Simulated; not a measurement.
The seaborgium ion Sg4+, configuration [Rn] 5f14 7p2 (not the ground configuration). All-electron calculation, Dirac Kohn-Sham, RPBE, spin-unpolarised, spherical densities, finite nucleus; open shells are shared between the two j in proportion to 2j + 1; Fermi nuclear charge, rms radius 5.97 fm (estimated from 0.836 A^(1/3) + 0.57 fm). Program: a radial shooting solver on a logarithmic mesh with Libxc functionals.

Radial electron density D(r) = 4 pi r^2 rho(r):

r (bohr),D(r) (e/bohr)
0.001216,63.99
0.001661,87.03
0.002287,114.8
0.003125,143.2
0.004269,167.7
0.005832,181.2
0.008032,178.4
0.01097,163.7
0.01499,155.0
0.02064,172.3
0.0282,204.4
0.03853,207.9
0.05306,178.4
0.07249,187.0
0.09903,213.0
0.1353,166.6
0.1863,148.2
0.2545,158.0
0.3477,89.63
0.4789,62.37
0.6542,56.48
0.8938,33.89
1.231,16.40
1.681,5.138
2.297,1.460
3.138,0.9251
4.322,0.2414
5.904,0.01551
8.066,0.0001450

D(r) has 5 maxima, at r = 0.00647, 0.0339, 0.0967, 0.231, 0.531 bohr, and minima at 0.0146, 0.0593, 0.168, 0.468 bohr, inside which lie 2.18, 10.65, 30.36, 63.84 electrons.

Run time: the calculation behind this took 0.17 s (wall time) on one thread (processor not recorded).
